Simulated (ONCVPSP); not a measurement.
**Ac (Z = 89), ONCV: configuration errors across variants**

actinium, optimised norm-conserving Vanderbilt (ONCV), made with ONCVPSP 4.0.1 (PBE, scalar-relativistic). Core [Xe] 4f14 5d10 6s2, reference 6p6 6d1 7s1 (charge +1). Waves: 7s: rc 3.55 bohr, ncon 4, nbas 9, qcut 1.4 1/bohr, 1 projector; 6p: rc 3.05 bohr, ncon 4, nbas 7, qcut 5.1 1/bohr, 1 projector; 6d: rc 3.20 bohr, ncon 3, nbas 7, qcut 3.1 1/bohr, 3 projectors, debl 1 Ha; f scattering state at 0.03 Ha: rc 3.70 bohr, ncon 4, nbas 9, qcut 2.9 1/bohr, 2 projectors, debl 3 Ha. Local part: polynomial inside 2.35 bohr (lpopt 5, dvloc0 0 Ha). Core correction: none.

In the f channel the program set the typed energies aside and used -0.206, 2.794 Ha.

All-electron excitation energies from the reference (eV): (1) 6p6 6d1 7s2 -6.260; (2) 6p6 6d1 7s0 11.250; (3) 5f1 6p6 6d1 7s0 3.967.

1 further variants failed, have other tests or too few solved ones, and are left out.

A true bound ghost makes a file unfit for plane-wave use even where its test errors are small: the radial tests pick states by their node count and pass the ghost by.

Errors AE − PS in meV (a dash: test not solved or not reliable):

```csv
change,(1),(2),(3),bound ghosts,GHOST(+) flags above zero
base,+6.9,+3.8,+563,s,f
"all radii scaled by about 1.07 (s 3.78, p 3.26, d 3.42, f 3.96 bohr); local potential polynomial inside 2.50 bohr (lpopt 5, dvloc0 0 Ha)",+6.3,+0.4,+629,s,none
"local potential polynomial inside 2.60 bohr (lpopt 5, dvloc0 -1 Ha)",+7.3,+3.8,+566,s,f
```

Q: Give the same row for: local potential polynomial inside 2.35 bohr (lpopt 5, dvloc0 9.5 Ha).

A: +5.7, +3.8, +561; bound ghosts: none; GHOST(+) flags above zero: s.

Run times: 4 timed runs behind this took 4.4 to 5.4 s of wall time each, on one thread (processor not recorded).
